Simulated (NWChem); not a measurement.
|  | SMILES | formula | geometry optimised at |
|---|---|---|---|
| A | [NH2][GaH][OH] | GaNH4O | PBE0/def2-SVP |
| B | [InH2][C](F)(F)F | CH2F3In | PBE0/def2-SVP |
| C | [Cl][Cd][Br] | CdBrCl | PBE0/def2-SVP |
| D | [CH3][Be][I] | CH3BeI | PBE0/def2-SVP |

Task: Rank by dipole moment, lowest first, as NWChem gives it at Hartree-Fock/def2-SVP; def2 core potentials past Kr. Flexible species stand in one conformer each, which need not be the lowest.

Result: C (0.16 D), D (1.29 D), A (2.63 D), B (2.99 D)
